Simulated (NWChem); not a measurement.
System: C2H9BO; SMILES of its parts CBC.O

Input file for NWChem:

```
start job
memory heap 200 mb stack 900 mb global 1100 mb
geometry units angstroms noautoz
  B      0.155044    -0.085744    -0.480854
  H     -0.031240     0.006971    -1.695779
  C      1.148443     1.014928     0.145908
  H      0.948718     2.061499    -0.178426
  H      2.183867     0.794019    -0.194358
  H      1.188340     1.005343     1.260065
  C      0.252485    -1.576790     0.096396
  H      1.210634    -2.027762    -0.242200
  H     -0.554951    -2.248110    -0.263841
  H      0.271916    -1.628003     1.209918
  O     -1.441109     0.441581     0.078562
  H     -1.475939     1.394180    -0.144269
  H     -1.377117     0.419888     1.056251
end
basis spherical
  B library 6-31g*
  H library 6-31g*
  C library 6-31g*
  O library 6-31g*
end
dft
  xc r2scan
  grid coarse
  iterations 150
  mulliken
end
task dft gradient
```

Parts of the log:

```
             Northwest Computational Chemistry Package (NWChem) 7.3.0
             --------------------------------------------------------

 C1  symmetry detected

                             Geometry "geometry" -> ""
                             -------------------------

 Output coordinates in angstroms (scale by  1.889725989 to convert to a.u.)

  No.       Tag          Charge          X              Y              Z
 ---- ---------------- ---------- -------------- -------------- --------------
    1 B                    5.0000     0.13658165    -0.11410825    -0.49240477
    2 H                    1.0000    -0.01969743    -0.00681593    -1.71035623
    3 C                    6.0000     1.34843350     0.74940624     0.12152424
    4 H                    1.0000     1.38883057     1.80734342    -0.22420757
    5 H                    1.0000     2.30959268     0.29598061    -0.20598580
    6 H                    1.0000     1.38098222     0.75377297     1.23595278
    7 C                    6.0000    -0.10378034    -1.57722419     0.11377040
    8 H                    1.0000     0.73064587    -2.23756251    -0.20834559
    9 H                    1.0000    -1.03944066    -2.05844057    -0.24029839
   10 H                    1.0000    -0.10047913    -1.60886766     1.22818476
   11 O                    8.0000    -1.30348464     0.76760290     0.04380121
   12 H                    1.0000    -1.12374262     1.69919678    -0.19731554
   13 H                    1.0000    -1.24964160     0.75201866     1.02221799

 Effective nuclear repulsion energy (a.u.)     124.9696729577

                                 NWChem DFT Module
                                 -----------------

 Summary of "ao basis" -> "ao basis" (spherical)
 ------------------------------------------------------------------------------
       Tag                 Description            Shells   Functions and Types
 ---------------- ------------------------------  ------  ---------------------
 B                           6-31g*                  6       14   3s2p1d
 H                           6-31g*                  2        2   2s
 C                           6-31g*                  6       14   3s2p1d
 O                           6-31g*                  6       14   3s2p1d

            General Information
            -------------------
          SCF calculation type: DFT
          Wavefunction type:  closed shell.
          No. of atoms     :    13
          No. of electrons :    34
           Alpha electrons :    17
            Beta electrons :    17
          Charge           :     0
          Spin multiplicity:     1
          Use of symmetry is: off; symmetry adaption is: off
          Maximum number of iterations: 150
          AO basis - number of functions:    74
                     number of shells:    42
          Convergence on energy requested:  1.00D-06
          Convergence on density requested:  1.00D-05
          Convergence on gradient requested:  5.00D-04

              XC Information
              --------------
                      r^2SCAN Method XC Functional
               r^2SCAN metaGGA Exchange Functional  1.000
                     r^2SCAN Correlation Potential  1.000

             Grid Information
             ----------------
          Grid used for XC integration:  coarse
          Radial quadrature: Mura-Knowles
          Angular quadrature: Lebedev.
          Tag              B.-S. Rad. Rad. Pts. Rad. Cut. Ang. Pts.
          ---              ---------- --------- --------- ---------
          B                   0.85       35           7.0       302
          H                   0.35       35          11.0       302
          C                   0.70       35          10.0       302
          O                   0.60       35           9.0       302
          Grid pruning is: on
          Number of quadrature shells:   455
          Spatial weights used:  Erf1

      Superposition of Atomic Density Guess
      -------------------------------------

 Sum of atomic energies:        -179.08504187

      Non-variational initial energy
      ------------------------------

 Total energy =    -181.202551
 1-e energy   =    -488.348190
 2-e energy   =     182.175966
 HOMO         =      -0.343548
 LUMO         =       0.081386

     ---------------------------------------------
      Total Density - Mulliken Population Analysis
     ---------------------------------------------

[...]

                         DFT ENERGY GRADIENTS

    atom               coordinates                        gradient
                 x          y          z           x          y          z
   1 B       0.258102  -0.215633  -0.930510   -0.001853   0.001549   0.007231
   2 H      -0.037223  -0.012880  -3.232105   -0.000667   0.000147  -0.007433
   3 C       2.548170   1.416172   0.229648   -0.004914  -0.002089  -0.001644
   4 H       2.624509   3.415384  -0.423691    0.000327   0.006681  -0.002556
   5 H       4.364497   0.559322  -0.389257    0.006545  -0.003101  -0.002353
   6 H       2.609678   1.424424   2.335612    0.000094  -0.000341   0.007013
   7 C      -0.196116  -2.980522   0.214995    0.000118   0.004779  -0.001800
   8 H       1.380720  -4.228380  -0.393716    0.005665  -0.004390  -0.002276
   9 H      -1.964258  -3.889889  -0.454098   -0.006166  -0.003370  -0.002686
  10 H      -0.189878  -3.040319   2.320933    0.000317   0.000065   0.007003
  11 O      -2.463229   1.450559   0.082772   -0.000475  -0.004972  -0.004612
  12 H      -2.123566   3.211016  -0.372872    0.000623   0.004022   0.000118
  13 H      -2.361480   1.421109   1.931712    0.000386   0.001020   0.003996
```

Level: r2SCAN/6-31G* (spherical d). Coordinates come from a PBE-D3(BJ)/def2-SVP optimisation.
